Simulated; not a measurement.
Reactions of `C=COCCO`.

Computed with an electronic-structure code on PBE0-D4/def2-TZVP structures; ΔE is electronic, products minus reactants. CCSD(T)/CBS adds triple-zeta CCSD(T) − MP2 to the extrapolated MP2 energy (def2 sets, frozen cores). This one scheme is used for every species, atoms too. Functionals use def2-TZVPP. Open shells (•) are unrestricted, without spin–orbit coupling. Spin–orbit coupling would lower the free atoms: a little for C, O. Each species was taken in one conformer, which may not be the lowest.

```csv
reaction,r2SCAN-D4 (kJ/mol),B2PLYP (kJ/mol)
`C=COCCO` + H₂O → `C=COCO` + CH₃OH,43,42
`C=COCCO` → 4 C• + 8 H• + 2 O•,5659,5588
`C=COCCO` + H₂ → `C=COCC` + H₂O,-98,-104
`C=COCCO` + `SBCl` → `C=CB(S)Cl` + `OCCO`,-58,-59
`C=COCCO` + `N[SiH2]S` → `C=CS[SiH2]N` + `OCCO`,-2,-2
`C=COCCO` + `C#CS` → `C#CSCO` + `C=COC`,4,8
`C=COCCO` + HCl → `C=COCCCl` + H₂O,-15,-16
`C=COCCO` + H₂ → `C=COC` + CH₃OH,-31,-39
`C=COCCO` → `[CH2]` (triplet) + `C=COCO`,401,416
`C=COCCO` + `NBF` → `OCNBF` + `C=COC`,32,30
```

Give the CCSD(T)/CBS values in the same order. (Estimate.)

The program gave: 52, 5642, -105, -65, -7, 11, -22, -32, 427, 34 kJ/mol.

Largest T1 diagnostic: 0.013, for `C#CS`.

Wall-clock times of runs on species here: PBE0-D4/def2-TZVP vibrational analysis (12 runs), 0.15 s to 2.8 min each. They ran on 2 to 4 threads of various AMD EPYC and Arm Neoverse processors (where recorded). Some shared hosts; development build.
